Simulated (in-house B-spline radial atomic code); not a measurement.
# Binding energies in Ra

NIST's tabulated ground configuration is [Rn] 7s2; each binding energy is the energy of the ion with one electron taken from that subshell, relaxed, less that of the parent. All numbers are computed (Dirac-Kohn-Sham LDA VWN5, spherical fractional occupations; Fermi nucleus of rms radius 5.7211 fm) with a radial B-spline atomic code at the basis-set limit, not measured. Energies include first-order Breit, QED and recoil terms.

```
subshell  X-ray name  binding energy (eV)   -ε (eV)  relaxation (eV)
      1s           K               103978  103822.1           -716.2
      2s          L1                19117   19064.0           -136.2
   2p1/2          L2              18472.2   18375.4           -177.9
   2p3/2          L3              15397.8   15303.6           -141.7
      3s          M1               4751.3    4727.6            -41.2
   3p1/2          M2                 4439    4411.0            -44.7
   3p3/2          M3               3741.6    3711.9            -38.9
   3d3/2          M4               3235.6    3194.8            -47.0
   3d5/2          M5               3090.5    3049.7            -45.0
      4s          N1               1173.2    1158.6            -18.7
   4p1/2          N2               1032.4    1017.3            -18.7
   4p3/2          N3                854.6     839.1            -17.2
   4d3/2          N4                626.2     609.8            -17.2
   4d5/2          N5                593.1     576.7            -16.8
   4f5/2          N6                293.6     276.1            -17.1
   4f7/2          N7                285.4     267.9            -16.9
      5s          O1                  250     241.1             -9.6
   5p1/2          O2                  197     188.4             -9.3
   5p3/2          O3                157.3     149.0             -8.5
   5d3/2          O4                79.86     72.19            -7.64
   5d5/2          O5                74.17     66.61            -7.45
      6s          P1                39.85     34.92            -5.04
   6p1/2          P2                25.43     20.92            -4.57
   6p3/2          P3                19.38     15.22            -4.16
      7s           -                 5.62      3.41            -2.22
```

Relaxation = -ε minus the binding energy without Breit, QED and recoil terms. With a density functional, K lines can miss by some tenths of a per cent, more in light atoms. For a density functional the relaxation so defined is negative, because -ε of a Kohn-Sham level is smaller than the binding energy.

Emission lines follow as differences of binding energies, with λ = 12398.42 eV·Å / E:

| line | holes | energy (eV) | wavelength (Å) |
| --- | --- | --- | --- |
| K-L3 | 1s → 2p3/2 | 88580.5 | 0.13997 |
| K-L2 | 1s → 2p1/2 | 85506.1 | 0.145 |
| K-M3 | 1s → 3p3/2 | 100236.7 | 0.12369 |
| L3-M5 | 2p3/2 → 3d5/2 | 12307.3 | 1.0074 |
| L2-M4 | 2p1/2 → 3d3/2 | 15236.6 | 0.81373 |
| L1-M3 | 2s → 3p3/2 | 15375.4 | 0.80638 |
| L3-M1 | 2p3/2 → 3s | 10646.5 | 1.1646 |
| L2-N4 | 2p1/2 → 4d3/2 | 17846.0 | 0.69475 |
| M5-N7 | 3d5/2 → 4f7/2 | 2805.1 | 4.42 |
| M4-N6 | 3d3/2 → 4f5/2 | 2942.0 | 4.2143 |

Problem. What screening constant σ does Moseley's law, E = (3/4)·13.6057 eV·(Z - σ)², need for K-L3?

Solution. σ = -5.17.

Moseley's non-relativistic formula needs a falling, then negative, screening constant for heavy elements, because relativity binds the 1s electron more strongly than the formula allows.

Problem. What does it cost to remove both a 4s and a 5s electron?

Solution. 1446.6 eV, which is 23.44 eV more than the two single binding energies together.

Problem. What does it cost to remove both a 4d5/2 and a 7s electron?

Solution. 605.21 eV, which is 6.438 eV more than the two single binding energies together.

Problem. What does it cost to remove both a 3p3/2 and a 4f5/2 electron?

Solution. 4077.4 eV, which is 42.22 eV more than the two single binding energies together.

Timing: 39 timed runs behind this took 1.3 to 1.7 s of wall time each (median 1.5 s), on one thread (processor not recorded).
